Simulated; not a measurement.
I IV, configuration [Kr] 4d10 5s2 5p2. Calculated with a radial shooting solver on a logarithmic mesh with Libxc functionals: scalar-relativistic Kohn-Sham, PBE, spin-polarised, spherical densities, finite nucleus; open shells are filled with parallel spins first (spin-orbit coupling, left out, can overturn this in heavy ions); Fermi nuclear charge, rms radius 4.75 fm.

Local quantities along the radius. ELF = 1/(1 + alpha^2) is the electron localisation function; alpha = (tau - tau_W)/tau_unif compares the Pauli kinetic energy density with that of the uniform gas (summed over spins). tau is taken from the large components.

r (bohr),ELF,alpha
0.001092,0.999,0.02341
0.001444,0.999,0.02364
0.001911,0.999,0.02451
0.002528,0.999,0.02626
0.003372,0.999,0.02936
0.004462,0.999,0.03438
0.005904,0.998,0.04274
0.007812,0.997,0.05733
0.01042,0.993,0.08562
0.01379,0.980,0.1424
0.01824,0.932,0.2702
0.02413,0.755,0.5694
0.03193,0.438,1.133
0.04259,0.322,1.452
0.05635,0.505,0.9905
0.07456,0.725,0.6152
0.09865,0.713,0.6348
0.1316,0.418,1.180
0.1741,0.362,1.328
0.2304,0.672,0.6980
0.3048,0.750,0.5768
0.4065,0.336,1.405
0.5379,0.290,1.566
0.7117,0.745,0.5851
0.9416,0.691,0.6690
1.256,0.355,1.347
1.662,0.365,1.318
2.199,0.696,0.6608
2.909,0.633,0.7614
3.88,0.160,2.291
5.134,0.005,14.14

On this mesh the ELF has minima near r = 0.043, 0.15, 0.47, 1.4 bohr, which separate the shells, and maxima near 0.086 (0.75), 0.27 (0.76), 0.82 (0.76), 2.5 (0.72).

Run time: the run behind this took 0.29 s on one thread (processor not recorded).
